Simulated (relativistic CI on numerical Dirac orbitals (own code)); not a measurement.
**Energy levels of Fm⁷⁺**

Calculated at this level of theory: Dirac-Coulomb-Breit CI, KLI orbitals optimised for each configuration, model QED, unscaled Slater integrals (own radial code, finite nucleus).

CI space (outside the closed core [Xe] 4f14 5d10): 5f⁷6s²6p⁶, 5f⁸6s²6p⁵, 5f⁶6s²6p⁶6d, 5f⁶6s²6p⁶7s, 5f⁸6s6p⁶, 5f⁶6s²6p⁶8s. Double excitations out of closed p, d and f shells are left out; levels of such configurations are missing from the list, as are those of other unlisted configurations, and high levels can miss mixing partners.

The lowest level is 5f⁷6s²6p⁶ ⁸S°7/2, with 72 % of that term; Hund's rules for 5f⁷6s²6p⁶ give ⁸S° with J = 7/2, in agreement.

| No. | Configuration | Term | J | E (cm⁻¹) | % | Next component (%) | Landé g |
| --- | --- | --- | --- | --- | --- | --- | --- |
| 1 | 5f⁷6s²6p⁶ | ⁸S° | 7/2 | 0.0 | 72 | 22 ⁶P° | 1.900 |
| 2 | 5f⁷6s²6p⁶ | ⁴D° | 7/2 | 24543.0 | 16 | 12 ⁸S° | 1.283 |
| 3 | 5f⁷6s²6p⁶ | ⁶P° | 5/2 | 31515.9 | 36 | 30 ⁶D° | 1.589 |
| 4 | 5f⁷6s²6p⁶ | ⁶I° | 7/2 | 33760.7 | 37 | 24 ⁴H° | 0.892 |
| 5 | 5f⁷6s²6p⁶ | ⁶I° | 9/2 | 35267.5 | 34 | 20 ⁴H° | 1.074 |
| 6 | 5f⁷6s²6p⁶ | ⁶P° | 3/2 | 35816.2 | 51 | 25 ⁶D° | 2.081 |
| 7 | 5f⁷6s²6p⁶ | ⁶I° | 17/2 | 38788.2 | 59 | 26 ⁴K° | 1.228 |
| 8 | 5f⁷6s²6p⁶ | ⁶I° | 11/2 | 39650.4 | 59 | 17 ⁴H° | 1.071 |
| 9 | 5f⁷6s²6p⁶ | ⁶I° | 13/2 | 41211.6 | 62 | 12 ⁴H° | 1.147 |
| 10 | 5f⁷6s²6p⁶ | ⁶D° | 9/2 | 41371.0 | 33 | 27 ⁶I° | 1.245 |
| 11 | 5f⁷6s²6p⁶ | ⁶I° | 15/2 | 42136.9 | 71 | 15 ⁴K° | 1.206 |
| 12 | 5f⁸6s²6p⁵ | ⁸G° | 15/2 | 44803.7 | 75 | 20 ⁶H° | 1.427 |
| 13 | 5f⁷6s²6p⁶ | ⁶D° | 7/2 | 45179.7 | 22 | 22 ⁴D° | 1.406 |
| 14 | 5f⁷6s²6p⁶ | ⁴G° | 5/2 | 47289.5 | 20 | 18 ⁶G° | 0.985 |
| 15 | 5f⁷6s²6p⁶ | ⁶I° | 7/2 | 48529.1 | 23 | 15 ⁶D° | 1.083 |
| 16 | 5f⁷6s²6p⁶ | ⁶D° | 1/2 | 49193.5 | 84 | 6 ⁴P° | 3.084 |
| 17 | 5f⁷6s²6p⁶ | ⁶G° | 11/2 | 50026.9 | 32 | 21 ⁶F° | 1.295 |
| 18 | 5f⁷6s²6p⁶ | ⁶P° | 5/2 | 50180.0 | 31 | 25 ⁶D° | 1.568 |
| 19 | 5f⁷6s²6p⁶ | ⁶D° | 3/2 | 50661.4 | 46 | 25 ⁶P° | 1.845 |
| 20 | 5f⁷6s²6p⁶ | ⁶G° | 9/2 | 51631.8 | 22 | 17 ⁶D° | 1.279 |
| 21 | 5f⁷6s²6p⁶ | ⁶G° | 3/2 | 52230.3 | 36 | 24 ⁴F° | 0.544 |
| 22 | 5f⁸6s²6p⁵ | ⁸G° | 13/2 | 54048.1 | 28 | 23 5f⁷6s²6p⁶ ⁶G° | 1.328 |
| 23 | 5f⁷6s²6p⁶ | ⁴N° | 17/2 | 54545.9 | 28 | 26 ²M° | 1.007 |
| 24 | 5f⁷6s²6p⁶ | ⁴H° | 13/2 | 55873.1 | 21 | 20 ⁶H° | 1.168 |
| 25 | 5f⁷6s²6p⁶ | ⁴G° | 11/2 | 55887.9 | 19 | 13 ²H° | 1.225 |
| 26 | 5f⁸6s²6p⁵ | ⁸G° | 13/2 | 56428.3 | 40 | 16 ⁸F° | 1.367 |
| 27 | 5f⁸6s²6p⁵ | ⁶F° | 11/2 | 56662.5 | 20 | 13 ⁸G° | 1.328 |
| 28 | 5f⁷6s²6p⁶ | ⁴G° | 9/2 | 57285.2 | 22 | 16 ⁶I° | 1.201 |
| 29 | 5f⁷6s²6p⁶ | ⁶G° | 7/2 | 58368.9 | 20 | 16 ²G° | 1.088 |
| 30 | 5f⁷6s²6p⁶ | ⁴D° | 1/2 | 58418.0 | 45 | 42 ⁶F° | -0.240 |
| 31 | 5f⁷6s²6p⁶ | ⁶F° | 7/2 | 58965.2 | 19 | 19 ⁴F° | 1.211 |
| 32 | 5f⁸6s²6p⁵ | ⁸F° | 13/2 | 60268.6 | 26 | 22 ⁶G° | 1.261 |
| 33 | 5f⁸6s²6p⁵ | ⁶D° | 9/2 | 61126.4 | 27 | 24 ⁸F° | 1.470 |
| 34 | 5f⁸6s²6p⁵ | ⁸D° | 9/2 | 61653.4 | 13 | 13 ⁶D° | 1.271 |
| 35 | 5f⁷6s²6p⁶ | ⁴I° | 15/2 | 61662.7 | 27 | 18 ⁶H° | 1.163 |
| 36 | 5f⁷6s²6p⁶ | ⁶G° | 5/2 | 61694.1 | 27 | 22 ⁴G° | 0.898 |
| 37 | 5f⁸6s²6p⁵ | ⁸D° | 7/2 | 62465.2 | 50 | 13 ⁶D° | 1.646 |
| 38 | 5f⁸6s²6p⁵ | ⁸D° | 9/2 | 62475.7 | 18 | 15 5f⁷6s²6p⁶ ⁶G° | 1.323 |
| 39 | 5f⁷6s²6p⁶ | ⁴L° | 13/2 | 62514.8 | 26 | 20 ⁴H° | 1.122 |
| 40 | 5f⁷6s²6p⁶ | ⁴N° | 19/2 | 62623.1 | 44 | 25 ⁴L° | 1.041 |
| 41 | 5f⁸6s²6p⁵ | ⁸D° | 5/2 | 63264.2 | 59 | 10 ⁶D° | 1.815 |
| 42 | 5f⁷6s²6p⁶ | ⁴H° | 11/2 | 63920.0 | 12 | 12 ⁴K° | 1.204 |
| 43 | 5f⁸6s²6p⁵ | ⁸D° | 3/2 | 63995.4 | 70 | 15 ⁶P° | 2.566 |
| 44 | 5f⁷6s²6p⁶ | ⁴K° | 11/2 | 64541.2 | 19 | 11 5f⁸6s²6p⁵ ⁶G° | 1.216 |
| 45 | 5f⁷6s²6p⁶ | ⁴N° | 23/2 | 64572.8 | 61 | 26 ²O° | 1.087 |
| 46 | 5f⁷6s²6p⁶ | ⁴L° | 15/2 | 64581.0 | 50 | 15 ⁴K° | 1.033 |
| 47 | 5f⁷6s²6p⁶ | ⁶F° | 5/2 | 64597.6 | 26 | 20 ⁴F° | 1.108 |
| 48 | 5f⁷6s²6p⁶ | ⁴H° | 7/2 | 64831.9 | 30 | 18 ²G° | 1.014 |
| 49 | 5f⁷6s²6p⁶ | ⁶F° | 3/2 | 64907.0 | 30 | 23 ⁶G° | 0.858 |
| 50 | 5f⁷6s²6p⁶ | ⁴H° | 11/2 | 66008.2 | 25 | 23 ⁴G° | 1.199 |
| 51 | 5f⁷6s²6p⁶ | ⁴H° | 9/2 | 66170.5 | 16 | 13 5f⁸6s²6p⁵ ⁸G° | 1.153 |
| 52 | 5f⁷6s²6p⁶ | ⁶H° | 5/2 | 66598.2 | 17 | 16 ⁴F° | 1.104 |
| 53 | 5f⁷6s²6p⁶ | ²P° | 3/2 | 66640.1 | 16 | 15 ⁴D° | 1.419 |
| 54 | 5f⁷6s²6p⁶ | ⁴N° | 21/2 | 66921.8 | 67 | 12 ⁴M° | 1.057 |
| 55 | 5f⁷6s²6p⁶ | ⁴G° | 9/2 | 67566.0 | 19 | 10 ⁴H° | 1.244 |
| 56 | 5f⁸6s²6p⁵ | ⁶D° | 5/2 | 67779.8 | 22 | 18 ⁴P° | 1.381 |
| 57 | 5f⁷6s²6p⁶ | ⁶H° | 7/2 | 68221.2 | 16 | 14 ⁴G° | 1.102 |
| 58 | 5f⁷6s²6p⁶ | ⁴H° | 9/2 | 68449.0 | 26 | 10 ⁴I° | 1.134 |
| 59 | 5f⁷6s²6p⁶ | ⁴N° | 17/2 | 68527.3 | 35 | 28 ⁴L° | 1.023 |
| 60 | 5f⁸6s²6p⁵ | ⁶D° | 7/2 | 69113.3 | 15 | 10 5f⁷6s²6p⁶ ⁴G° | 1.255 |
| 61 | 5f⁷6s²6p⁶ | ⁴G° | 11/2 | 69239.1 | 21 | 17 ⁴H° | 1.236 |
| 62 | 5f⁷6s²6p⁶ | ⁴D° | 3/2 | 69770.6 | 41 | 12 ⁶F° | 1.150 |
| 63 | 5f⁸6s²6p⁵ | ⁶D° | 7/2 | 70227.8 | 18 | 10 5f⁷6s²6p⁶ ⁶G° | 1.267 |
| 64 | 5f⁷6s²6p⁶ | ⁴D° | 1/2 | 70336.4 | 76 | 7 5f⁸6s²6p⁵ ⁴D° | 0.128 |
| 65 | 5f⁷6s²6p⁶ | ⁴H° | 11/2 | 71261.6 | 22 | 18 ⁴I° | 1.074 |
| 66 | 5f⁷6s²6p⁶ | ⁶H° | 15/2 | 71286.6 | 26 | 20 ⁴L° | 1.096 |
| 67 | 5f⁷6s²6p⁶ | ⁴I° | 13/2 | 71428.3 | 30 | 26 ⁴H° | 1.107 |
| 68 | 5f⁷6s²6p⁶ | ⁴G° | 5/2 | 71829.8 | 18 | 15 ²F° | 1.106 |
| 69 | 5f⁷6s²6p⁶ | ⁴I° | 15/2 | 72219.9 | 29 | 26 ⁴K° | 1.120 |
| 70 | 5f⁸6s²6p⁵ | ⁸F° | 11/2 | 72249.7 | 22 | 18 ⁶F° | 1.326 |

Energies count from the lowest computed level; ° marks odd parity.

The mean weight of the leading LS term, summed over parents, in these 70 levels is 34 %, and that of the leading jj configuration (from the same eigenvectors) 45 %, so jj coupling describes them better and the LS labels are nominal.

At this charge configurations can still be misplaced by up to about 7 % of their energy. Terms inside the open d or f shell come out 10 to 20 % too wide with unscaled integrals. Levels and lines within the n = 5 or 6 shells can be off by up to 10 % or somewhat more, and those that change n by about 2 %, since core polarisation is missing. Levels that differ in their count of f electrons can be misplaced by several ten thousand cm⁻¹, since the correlation energy of f electrons is missing or only estimated; rates across such gaps can be off by orders of magnitude.

LS names give the leading component of a level, which can be under half, so a name can repeat, a term be missing and a line seem to break the LS rules.

Cost: the run behind this took 6.4 s of wall time on one thread of Intel Xeon 6975P-C (Granite Rapids). The host was shared, so the time is rough.
